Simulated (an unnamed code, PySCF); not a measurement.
Bond stretch in AsH, singlet (an excited spin state: the ground state is a triplet).

- RCCSD = CCSD on RHF/cc-pVTZ, cores with 3d frozen (unnamed code)
- RMP2/3-21G = restricted MP2 (frozen core)/3-21G in PySCF 2.14.0
- FCI = unnamed code with full CI/cc-pVTZ, cores with 3d frozen

Energies are in kJ/mol, each relative to the lowest point of its own curve between 1.25 and 1.80 Å, where full CI is lowest.

```json
[
 {"R / Å": "1.09", "RCCSD": "353.3", "RMP2/3-21G": "351.1", "FCI": "354.6"},
 {"R / Å": "1.17", "RCCSD": "202.7", "RMP2/3-21G": "205.1", "FCI": "203.9"},
 {"R / Å": "1.25", "RCCSD": "105.8", "RMP2/3-21G": "110.3", "FCI": "106.7"},
 {"R / Å": "1.31", "RCCSD": "58.6", "RMP2/3-21G": "63.6", "FCI": "59.4"},
 {"R / Å": "1.36", "RCCSD": "32.0", "RMP2/3-21G": "36.7", "FCI": "32.6"},
 {"R / Å": "1.44", "RCCSD": "7.6", "RMP2/3-21G": "[?]", "FCI": "7.9"},
 {"R / Å": "1.46", "RCCSD": "4.3", "RMP2/3-21G": "[?]", "FCI": "4.5"},
 {"R / Å": "1.51", "RCCSD": "0.0", "RMP2/3-21G": "1.4", "FCI": "0.0"},
 {"R / Å": "1.56", "RCCSD": "0.4", "RMP2/3-21G": "0.0", "FCI": "[?]"},
 {"R / Å": "1.61", "RCCSD": "4.4", "RMP2/3-21G": "[?]", "FCI": "3.9"},
 {"R / Å": "1.71", "RCCSD": "20.6", "RMP2/3-21G": "14.2", "FCI": "19.5"},
 {"R / Å": "1.80", "RCCSD": "41.1", "RMP2/3-21G": "31.2", "FCI": "39.5"},
 {"R / Å": "1.89", "RCCSD": "64.9", "RMP2/3-21G": "52.1", "FCI": "62.6"},
 {"R / Å": "2.01", "RCCSD": "98.9", "RMP2/3-21G": "83.6", "FCI": "95.5"},
 {"R / Å": "2.18", "RCCSD": "146.8", "RMP2/3-21G": "131.2", "FCI": "141.5"},
 {"R / Å": "2.40", "RCCSD": "202.7", "RMP2/3-21G": "192.3", "FCI": "194.1"},
 {"R / Å": "2.64", "RCCSD": "—", "RMP2/3-21G": "252.4", "FCI": "238.7"},
 {"R / Å": "2.98", "RCCSD": "—", "RMP2/3-21G": "[?]", "FCI": "278.8"},
 {"R / Å": "3.31", "RCCSD": "—", "RMP2/3-21G": "364.0", "FCI": "[?]"},
 {"R / Å": "3.76", "RCCSD": "—", "RMP2/3-21G": "389.4", "FCI": "308.9"},
 {"R / Å": "4.36", "RCCSD": "—", "RMP2/3-21G": "372.0", "FCI": "312.7"}
]
```

What belongs in the gaps?


- 1.44, RMP2/3-21G: 11.0
- 1.46, RMP2/3-21G: 7.2
- 1.56, FCI: 0.1
- 1.61, RMP2/3-21G: 2.1
- 2.98, RMP2/3-21G: 320.2
- 3.31, FCI: 298.3

A dash means that the run gave no value there, or that the column was ended at a point which the program doubted or which failed a test of continuity chosen for this set; such a test can also cut sound points.

The scan ran from 1.09 to 5.09 Å; beyond the distances shown full CI changes its symmetry label. The T1 diagnostic of CCSD on the restricted reference of RCCSD exceeds 0.045 at 2.98 to 4.36 Å. The restricted form behind RMP2/3-21G keeps the bonding electrons paired and can't separate into open-shell fragments. Also computed but left out beside FCI, since their determinant holds another spin at the minimum (<S²> over 0.7 above the pure value): UHF, UMP2, UCCSD, UCCSD(T), UKS-B3LYP, UKS-CAM-B3LYP, UKS-PBE, UKS-B3LYP/6-31G*, UMP2/3-21G, UKS-M06-2X/6-31G*, UHF/STO-3G.
